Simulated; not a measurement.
The einsteinium ion Es2+, configuration [Rn] 5f11. All-electron calculation, non-relativistic Kohn-Sham, TPSS, spin-polarised, spherical densities, point nucleus; open shells are filled with parallel spins first (spin-orbit coupling, left out, can overturn this in heavy ions); meta-GGA in the generalised Kohn-Sham scheme; relativity is left out, which matters for an element this heavy. Program: a radial shooting solver on a logarithmic mesh with Libxc functionals.

Normalised radial functions P(r) = r R(r), r in bohr:

r            6s up    6p up    5f up
0.0005075   0.0175   0.0002   0.0000
0.0006823   0.0231   0.0004   0.0000
0.0009173   0.0303   0.0008   0.0000
0.001233    0.0394   0.0014   0.0000
0.001658    0.0507   0.0024   0.0000
0.002229    0.0643   0.0042   0.0000
0.002997    0.0795   0.0073   0.0000
0.003998    0.0949   0.0124   0.0000
0.005375    0.1087   0.0208   0.0000
0.007226    0.1159   0.0343   0.0001
0.009715    0.1096   0.0545   0.0002
0.01306     0.0814   0.0825   0.0005
0.01756     0.0245   0.1167   0.0014
0.02361    -0.0586   0.1491   0.0041
0.03174    -0.1454   0.1618   0.0111
0.04268    -0.1866   0.1277   0.0283
0.05738    -0.1228   0.0258   0.0671
0.07714     0.0564  -0.1230   0.1441
0.1037      0.2370  -0.2231   0.2724
0.1383      0.2138  -0.1483   0.4319
0.186      -0.0847   0.1128   0.5553
0.2501     -0.3552   0.3121   0.5023
0.3362     -0.1653   0.1417   0.1671
0.452       0.3549  -0.2933  -0.3827
0.6077      0.4855  -0.4477  -0.8842
0.817      -0.0901  -0.0205  -1.0659
1.098      -0.7825   0.6062  -0.9128
1.477      -0.9624   0.8986  -0.6111
1.986      -0.6573   0.7420  -0.3302
2.67       -0.2731   0.3941  -0.1406
3.589      -0.0668   0.1344  -0.0451
4.826      -0.0085   0.0265  -0.0097

6s up: eigenvalue -52.070 eV, 5 radial nodes at r = 0.0193, 0.0712, 0.174, 0.371, 0.789 bohr, <r> = 1.53 bohr, 90 % of the charge inside 2.19 bohr. 6p up: eigenvalue -35.919 eV, 4 radial nodes at r = 0.0606, 0.166, 0.372, 0.825 bohr, <r> = 1.73 bohr, 90 % of the charge inside 2.49 bohr. 5f up: eigenvalue -26.665 eV, 1 radial node at r = 0.371 bohr, <r> = 1.04 bohr, 90 % of the charge inside 1.65 bohr.

Run time: the run behind this took 0.28 s on one thread (processor not recorded).
